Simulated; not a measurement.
Reaction (ligand exchange at the Si–O bond): `C=C(C)O[SiH3]` + `[OH][MgH]` → `[MgH][O][SiH3]` + `C=C(C)O`

Computed with an electronic-structure code on PBE0-D4/def2-TZVP structures; ΔE is electronic, products minus reactants. CCSD(T)/CBS adds triple-zeta CCSD(T) − MP2 to the extrapolated MP2 energy (def2 sets, frozen cores). DFT in def2-TZVPP. For Mg outer-core shells are correlated without core-valence functions, which leaves a few kJ/mol of doubt a bond. One conformer a species, not always the lowest.

| species | revPBE energy (Eh) |
| --- | --- |
| `C=C(C)O[SiH3]` | -483.81526 |
| `[OH][MgH]` | -276.49173 |
| `[MgH][O][SiH3]` | -567.17287 |
| `C=C(C)O` | -193.15517 |

Q: Work out ΔE.

A: ΔE = (-567.17287) + (-193.15517) − (-483.81526) − (-276.49173) = -0.02105 Eh = -13.2 kcal/mol. CCSD(T)/CBS gives -11.7 kcal/mol.

Largest T1 diagnostic among the species: 0.012.

At CCSD(T), def2-SVP lies −1.9 kcal/mol from the extrapolated value and def2-TZVPP −0.5 kcal/mol. In def2-TZVPP, CCSD(T) changes the Hartree–Fock value by +1.8 kcal/mol (the triples alone add +0.2 kcal/mol) and MP2 changes it by +2.2 kcal/mol.

Wall times of runs on species here (4 to 13 atoms): PBE0-D4/def2-TZVPP single point (4 runs), 0.4 to 3.6 s each; PBE0-D4/def2-TZVP vibrational analysis (4 runs), 4.2 s to 2.5 min each. They ran on 2 to 4 threads of Arm Neoverse V1 or Intel Xeon Platinum 8488C (where recorded). Some hosts were shared, so the times are rough. The program was a development build.
